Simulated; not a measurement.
Neutral copernicium, 112 electrons, occupied as [Rn] 5f14 6d10 7s2 (a chosen configuration; the ground configuration is not known). All-electron calculation, non-relativistic Kohn-Sham, exchange-only B88, spin-polarised, spherical densities, point nucleus; relativity is left out, which matters for an element this heavy. Program: a radial shooting solver on a logarithmic mesh with Libxc functionals.

Normalised radial functions P(r) = r R(r), r in bohr:

| r | 6s | 6d | 7s |
|---|---|---|---|
| 0.002233 | 0.0922 | 0.0001 | 0.0263 |
| 0.002642 | 0.1037 | 0.0002 | 0.0295 |
| 0.0031 | 0.1149 | 0.0003 | 0.0327 |
| 0.003638 | 0.1260 | 0.0004 | 0.0359 |
| 0.00427 | 0.1361 | 0.0007 | 0.0388 |
| 0.005011 | 0.1445 | 0.0010 | 0.0412 |
| 0.00588 | 0.1500 | 0.0016 | 0.0427 |
| 0.0069 | 0.1512 | 0.0025 | 0.0431 |
| 0.008162 | 0.1461 | 0.0040 | 0.0416 |
| 0.009579 | 0.1331 | 0.0062 | 0.0379 |
| 0.01124 | 0.1106 | 0.0094 | 0.0315 |
| 0.01319 | 0.0770 | 0.0141 | 0.0219 |
| 0.01548 | 0.0320 | 0.0209 | 0.0091 |
| 0.01817 | -0.0235 | 0.0305 | -0.0067 |
| 0.02132 | -0.0862 | 0.0438 | -0.0246 |
| 0.02522 | -0.1527 | 0.0627 | -0.0435 |
| 0.02959 | -0.2067 | 0.0859 | -0.0589 |
| 0.03473 | -0.2387 | 0.1143 | -0.0680 |
| 0.04075 | -0.2352 | 0.1466 | -0.0669 |
| 0.04782 | -0.1853 | 0.1798 | -0.0527 |
| 0.05612 | -0.0864 | 0.2083 | -0.0245 |
| 0.06586 | 0.0504 | 0.2239 | 0.0145 |
| 0.07791 | 0.2031 | 0.2155 | 0.0580 |
| 0.09143 | 0.3106 | 0.1736 | 0.0885 |
| 0.1073 | 0.3312 | 0.0937 | 0.0941 |
| 0.1259 | 0.2330 | -0.0195 | 0.0658 |
| 0.1478 | 0.0252 | -0.1469 | 0.0063 |
| 0.1734 | -0.2282 | -0.2552 | -0.0659 |
| 0.2035 | -0.4201 | -0.3041 | -0.1199 |
| 0.2407 | -0.4375 | -0.2557 | -0.1231 |
| 0.2825 | -0.2310 | -0.1081 | -0.0621 |
| 0.3315 | 0.1305 | 0.1050 | 0.0421 |
| 0.389 | 0.4858 | 0.3143 | 0.1415 |
| 0.4565 | 0.6477 | 0.4373 | 0.1807 |
| 0.5357 | 0.5037 | 0.4124 | 0.1284 |
| 0.6286 | 0.0848 | 0.2286 | -0.0017 |
| 0.7436 | -0.4753 | -0.0846 | -0.1611 |
| 0.8727 | -0.9169 | -0.4125 | -0.2628 |
| 1.024 | -1.1310 | -0.6857 | -0.2659 |
| 1.202 | -1.0944 | -0.8486 | -0.1614 |
| 1.41 | -0.8802 | -0.8856 | 0.0209 |
| 1.655 | -0.6016 | -0.8172 | 0.2300 |
| 1.942 | -0.3521 | -0.6834 | 0.4161 |
| 2.297 | -0.1694 | -0.5170 | 0.5500 |
| 2.696 | -0.0711 | -0.3657 | 0.6048 |
| 3.164 | -0.0248 | -0.2392 | 0.5919 |
| 3.713 | -0.0071 | -0.1440 | 0.5259 |
| 4.357 | -0.0016 | -0.0791 | 0.4270 |
| 5.113 | -0.0003 | -0.0391 | 0.3168 |
| 6 | 0.0000 | -0.0171 | 0.2138 |
| 7.098 | 0.0000 | -0.0062 | 0.1266 |
| 8.329 | 0.0000 | -0.0020 | 0.0683 |
| 9.775 | 0.0000 | -0.0005 | 0.0324 |
| 11.47 | 0.0000 | -0.0001 | 0.0132 |

6s: eigenvalue -77.548 eV, 5 radial nodes at r = 0.0170, 0.0623, 0.150, 0.314, 0.645 bohr, <r> = 1.16 bohr, 90 % of the charge inside 1.64 bohr. 6d: eigenvalue -11.283 eV, 3 radial nodes at r = 0.123, 0.307, 0.713 bohr, <r> = 1.67 bohr, 90 % of the charge inside 2.52 bohr. 7s: eigenvalue -4.199 eV, 6 radial nodes at r = 0.0170, 0.0623, 0.150, 0.312, 0.628, 1.39 bohr, <r> = 3.47 bohr, 90 % of the charge inside 5.21 bohr.

The run behind this needed 0.3 s (wall time) on one thread (processor not recorded).
